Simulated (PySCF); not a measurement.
Ranking problems on computed properties.

Each SMILES stands for a single optimised conformer of the isolated species, non-relativistic unless stated. Electronic properties by PySCF.

Dipoles, sizes and rotational constants follow the conformer. The torsions of the flexible species, by atom-mapped SMILES:
- `[CH2:1]=[CH:2][Si-:3]([C:4]#[N:5])[C:6]#[C:7][CH3:8]`: C1–C2–Si3–C4 151°, C2–Si3–C4–N5 121°
- `[CH3:1][CH:2]([CH3:3])[P-:4][CH2:5][CH2:6][PH2:7]`: C1–C2–P4–C5 69°, C2–P4–C5–C6 -140°, P4–C5–C6–P7 32°, H–P7–C6–C5 151°, H–P7–C6–C5 64°
- `[CH2:1]=[CH:2][Si@H:3]([C:4](=[O:5])[SiH3:6])[C:7]([F:8])([F:9])[F:10]`: C1–C2–Si3–C4 -36°, C2–Si3–C4–O5 51°, C2–Si3–C7–F8 63°
- `[CH3:1][CH2:2][CH2:3][C@@H:4]([F:5])[CH2:6][C:7]([F:8])=[C:9]([F:10])[F:11]`: C1–C2–C3–C4 179°, C2–C3–C4–F5 62°, C3–C4–C6–C7 68°, C4–C6–C7–F8 62°
- `[SH:1][SiH2:2][SiH2:3][c:4]1[cH:5][cH:6][cH:7][cH:8][cH:9]1`: S1–Si2–Si3–C4 -172°, Si2–Si3–C4–C5 -15°, H–S1–Si2–Si3 57°
- `[CH3:1][C@H:2]([F:3])[CH2:4][S:5]([CH3:6])(=[O:7])=[O:8]`: C1–C2–C4–S5 -166°, C2–C4–S5–C6 -76°
- `[CH2:1]=[CH:2]/[C:3](=[CH:4]/[S@:5]([CH3:6])=[O:7])[C:8]([F:9])([F:10])[F:11]`: C1–C2–C3–C4 -177°, C3–C4–S5–C6 -87°, C2–C3–C8–F9 179°

The conformers of `CO[C@@H]1C[C@H](F)[SiH2]O1` and `O=C1CCS[C@H](C(F)(F)F)C1` aren't listed.

Problem. Rank by smallest rotational constant, lowest first (GFN2-xTB).
A. `C=C[Si-](C#N)C#CC`
B. `CC(C)[P-]CCP`
C. `[pH]1cccc1`
D. `[SiH3]C#Cc1cc[n-]c1`

Solution. D (0.606 GHz), A (0.749 GHz), B (0.968 GHz), C (3.093 GHz).

Problem. Give the two extremes of that set in cm⁻¹.

Solution. `[SiH3]C#Cc1cc[n-]c1`: 0.0202 cm⁻¹; `c1cc[pH]c1`: 0.1032 cm⁻¹.

Problem. Rank by HOMO energy, highest first (PBE0/pcSseg-1 at GFN2-xTB geometries).
A. `CO[C@@H]1C[C@H](F)[SiH2]O1`
B. `C=C[Si@H](C(=O)[SiH3])C(F)(F)F`
C. `CCC[C@@H](F)CC(F)=C(F)F`
D. `O=C1CCS[C@H](C(F)(F)F)C1`
E. `S[SiH2][SiH2]c1ccccc1`
F. `C[C@H](F)CS(C)(=O)=O`

Solution. B (-6.74 eV), E (-7.16 eV), D (-7.26 eV), C (-7.43 eV), A (-7.93 eV), F (-8.29 eV).

Problem. Rank by dipole moment, lowest first (PBE0/pcSseg-1 at GFN2-xTB geometries).
A. `CCC[C@@H](F)CC(F)=C(F)F`
B. `C[C@H](F)CS(C)(=O)=O`
C. `c1cc[pH]c1`
D. `FC(F)(/C(C=C)=C\[S@](C)=O)F`
E. `S[SiH2][SiH2]C1=CC=CC=C1`

Solution. A (0.69 D), C (0.87 D), E (2.66 D), D (3.17 D), B (3.79 D).

Problem. Rank by HOMO–LUMO gap, highest first (PBE0/pcSseg-1 at GFN2-xTB geometries).
A. `S[SiH2][SiH2]c1ccccc1`
B. `FC(=C(C[C@H](F)CCC)F)F`
C. `C#Cc1cc2sccc2s1`
D. `S(C[C@@H](F)C)(=O)(=O)C`

Solution. D (9.28 eV), B (7.86 eV), A (6.29 eV), C (4.78 eV).

Problem. By how much do the two ends of that ranking differ?

Solution. By 4.50 eV, between `C[C@H](F)CS(C)(=O)=O` and `C#Cc1cc2sccc2s1`.

Cost: 12 timed runs behind this (PBE0/pcSseg-1 NMR shielding; inputs of 10 to 21 atoms) needed 7 s to 3.2 min of wall time each (median 48 s), on one thread of various AMD EPYC, Arm Neoverse and Intel Xeon processors (where recorded). Some hosts were shared with other jobs, which can slow a run.
